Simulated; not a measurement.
Numerical settings for the nobelium ion No+, [Rn] 5f14 7s1. Method: Dirac Kohn-Sham, PBE, spin-unpolarised, spherical densities, finite nucleus; Fermi nuclear charge, rms radius 5.9 fm (estimated from 0.836 A^(1/3) + 0.57 fm); computed with a radial shooting solver on a logarithmic mesh with Libxc functionals. The defaults (mesh step 0.008 in ln r, mesh end at 40 bohr or more with all orbitals vanishing there, Anderson mixing 0.5 over 9 steps, residual threshold near 1e-9 with the energy settled to 1e-9 hartree or 1e-11 of itself, here a cap of 91 iterations) give E = -36759.462 hartree and 7s1/2 at -9.784 eV in 16 iterations. Run on one thread of a shared host, so times are rough (Intel(R) Xeon(R) 6975P-C): 0.18 s of CPU time, 0.18 s wall, 16 iterations on 2398 mesh points. Changes against that run (0 stands for a change within the tolerance of the run):

setting	iterations	converged	E (mhartree)	e(7s1/2) (meV)	CPU (s)
mesh step in ln r 0.03	16	yes	+0.035	0	0.05
mesh step in ln r 0.02	16	yes	+0.00294	0	0.07
mesh step in ln r 0.003	16	yes	0	0	0.4
mesh end (bohr) 8	15	yes	+2.01	+111	0.14
mesh end (bohr) 1	14	level above zero	+4.03e+05	+1.78e+06	0.1
residual threshold 1e-16	91	no	0	0	0.42
residual threshold 0.01	10	yes	0	-1.21	0.12
mixing 0.2	19	yes	0	0	0.21
linear mixing, mixing 0.8	91	no	+4.96e+04	-1.4e+05	2.2
linear mixing, mixing 1	91	no	+7.59e+05	-9.76e+05	3.9
mixing history 20	17	yes	0	0	0.17
iteration cap 8	8	no	0	+3.27	0.1

Settled on a wrong energy, with an occupied level pushed above zero by the early mesh end: mesh end (bohr) 1 (+403 hartree). Apart from these: settings that end as converged yet miss the energy by more than 1 mhartree: mesh end (bohr) 8 (+0.00201 hartree). A mesh that ends early acts as a hard wall.
